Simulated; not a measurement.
Question: Valence configurations of U II (all share [Rn]). Calculated with a radial shooting solver on a logarithmic mesh with Libxc functionals: Dirac Kohn-Sham, LDA (Slater exchange, Perdew-Wang correlation), spin-unpolarised, spherical densities, point nucleus; open shells fill j = l - 1/2 first. Order these by energy: 5f3 7s2; 5f1 7s2 7p2; 5f2 6d1 7s2; 5f5; 5f2 7s2 7p1; 5f4 7s1; 5f3 7p2; 5f3 7s1 7p1; 5f3 6d1 7s1; 5f3 6d2.

Answer: From the lowest, in eV above it: 5f3 7s2 0.000; 5f4 7s1 0.652; 5f3 6d1 7s1 1.014; 5f3 6d2 2.296; 5f2 6d1 7s2 2.838; 5f3 7s1 7p1 3.480; 5f5 3.745; 5f2 7s2 7p1 6.557; 5f3 7p2 7.031; 5f1 7s2 7p2 17.955. NIST lists [Rn] 5f3 7s2 as the ground configuration; this level of theory agrees among the configurations tried. The energies are those of spherical spin-averaged densities, not of single terms.

Timing: 10 timed runs behind this took 0.25 to 0.3 s of wall time each (median 0.28 s), on one thread (processor not recorded).
